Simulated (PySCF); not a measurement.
Isomers of C6H15AlS, from PBE0-D3(BJ)/def2-SVP geometry optimisation, gas phase (PySCF 2.14.0). One conformer each, no zero-point energy, no frequencies.

Task: Which is lower in electronic energy at this level?
A. AlMe2(StBu) (`[CH3][Al]([CH3])[S]C(C)(C)C`): A = 2021, B = 872.7, C = 803.4 MHz, dipole 1.76 D
B. `[CH3:1][C@@H:2]1[CH2:3][C@H:4]1[AlH2-:5][S+:6]([CH3:7])[CH3:8]` with C3–C4–Al5–S6 146°, C4–Al5–S6–C7 -169°: A = 2299, B = 769.2, C = 629.1 MHz, dipole 4.45 D

Result: A. That is AlMe2(StBu) (`[CH3][Al]([CH3])[S]C(C)(C)C`), 51.6 kcal/mol below the other.

```tsv
SMILES	mapped SMILES	E (Eh)	relative (kcal/mol)	relative (kJ/mol)	dipole (D)
[CH3][Al]([CH3])[S]C(C)(C)C	–	-877.44697	0.0	0.0	1.76
C[C@@H]1C[C@H]1[AlH2-][S+](C)C	[CH3:1][C@@H:2]1[CH2:3][C@H:4]1[AlH2-:5][S+:6]([CH3:7])[CH3:8]	-877.36477	51.6	215.8	4.45
```

Timing: of two timed runs behind this (PBE0-D3(BJ)/def2-SVP geometry optimisation; inputs of 23 atoms), the shorter took 53 s of wall time and the longer 5.8 min, on 1 to 2 threads of Intel Xeon 6975P-C (where recorded). Some hosts were shared with other jobs.
